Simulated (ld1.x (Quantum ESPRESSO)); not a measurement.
Values are calculated unless marked as measured or tabulated.
## Hardness and transferability of assorted potentials

Generated with ld1.x 7.5 (TM, RRKJ, ultrasoft, PAW), atompaw 4.2 or ONCVPSP 4.0.1. The cutoff is in Ry: for ld1.x and atompaw files where the sum of valence levels is converged to 10 mRy in a Bessel basis, for ONCV files where the hardest occupied wave has 1 mHa per electron of residual kinetic energy. The error is the largest all-electron minus pseudo excitation energy over each file’s own four to seven test configurations (ionisations up to +4, promotions, holes and added fractions of an electron), all of which were solved. The labels leave out finer settings (local radius, basis sizes, second energies), which also bear on the numbers. Spin-polarised tests are not counted. The rows are a selection from randomly drawn settings: files with unsolved tests, undetermined cutoffs or missed reference levels are left out.

A true bound ghost makes a file unfit for plane-wave use even where its test errors are small: the radial tests pick states by their node count and pass the ghost by.

| element | potential | cutoff (Ry) | largest error (meV) | bound ghosts |
| --- | --- | --- | --- | --- |
| Ti | TM, PBEsol, scalar-relativistic, rc 2.75/3.20/1.65 (spd), local smoothed, core correction yes, reference 3d2 4s1.75 4p0.25 | 70 | -184 | none |
| Cr | ultrasoft, PBEsol, scalar-relativistic, rc 1.55/1.65/1.25 (spd), local smoothed, core correction no, reference 3s2 3p6 3d4 4s2 4p0 | 70 | +13 | none |
| Ga | TM, PBE, scalar-relativistic, rc 1.65/2.40 (sp), local p, core correction yes, reference 4s1 4p2 | 12 | -93 | s |
| Br | ultrasoft, PBEsol, scalar-relativistic, rc 1.60/1.60 (sp), local smoothed, core correction no, reference 4s2 4p5 | 15 | -31 | none |
| Cd | ultrasoft, PBE, scalar-relativistic, rc 2.40/1.35/2.00 (spd), local smoothed, core correction yes, reference 4p6 4d10 5s1 5p0 | 45 | -6.9 | s |
| At | TM, PBE, scalar-relativistic, rc 1.65/2.20/1.65 (spd), local s, core correction yes, reference 5d10 6s2 6p3 | 70 | -445 | none |

Question: Fill in the row for K: TM, PBE, fully relativistic, rc 4.05/4.20/3.80/3.15 (spdf), local s, core correction no, reference 4s1 4p0.

Answer: cutoff 6 Ry, largest error +67 meV, bound ghosts: none.

Cost: 7 timed runs behind this took 1.2 to 7.6 s of wall time each (median 2 s), on one thread (processor not recorded).
